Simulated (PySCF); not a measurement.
C₂H₆GaNO, neutral, multiplicity 1. Atoms are numbered in the order given.

```xyz
11

Ga    -1.2151     0.2271     0.1429
H     -1.5478    -0.8176     1.2785
H     -1.8360     0.2401    -1.3172
O     -0.6433     1.8275     0.8277
H     -0.6451     2.5124     0.1357
C      3.2403    -1.4454    -0.6144
C      1.8689    -0.9876    -0.4848
N      0.7698    -0.6146    -0.3737
H      3.9302    -0.6980    -0.1745
H      3.4983    -1.5869    -1.6825
H      3.3713    -2.4088    -0.0828
```
Charge 0, spin multiplicity 1.

The structure is a stationary point at PBE-D3(BJ)/def2-SVP. The structure was generated by enumeration; whether it is a known compound was not checked.

Method: PBE/pcSseg-1 in PySCF.

GIAO shieldings, no solvent; atoms listed in one row are averaged. δ = σ(ref) − σ: ¹H against TMS (σ = 31.49 ppm); ¹⁷O against H2O (σ = 334.3 ppm); ¹³C against TMS (σ = 182.0 ppm); ¹⁵N against NH3 (σ = 267.0 ppm), references at their B3LYP-D3(BJ)/def2-TZVP geometries, non-relativistic.

Computed chemical shifts:
```json
[
 {"nucleus": "¹H", "atoms": "H3", "count": "1", "δ (ppm)": "5.27"},
 {"nucleus": "¹H", "atoms": "H2", "count": "1", "δ (ppm)": "5.02"},
 {"nucleus": "¹H", "atoms": "H9, H10, H11", "count": "3", "δ (ppm)": "2.66"},
 {"nucleus": "¹H", "atoms": "H5", "count": "1", "δ (ppm)": "1.45"},
 {"nucleus": "¹⁷O", "atoms": "O4", "count": "1", "δ (ppm)": "61.8"},
 {"nucleus": "¹³C", "atoms": "C7", "count": "1", "δ (ppm)": "123.6"},
 {"nucleus": "¹³C", "atoms": "C6", "count": "1", "δ (ppm)": "5.2"},
 {"nucleus": "¹⁵N", "atoms": "N8", "count": "1", "δ (ppm)": "266.9"}
]
```
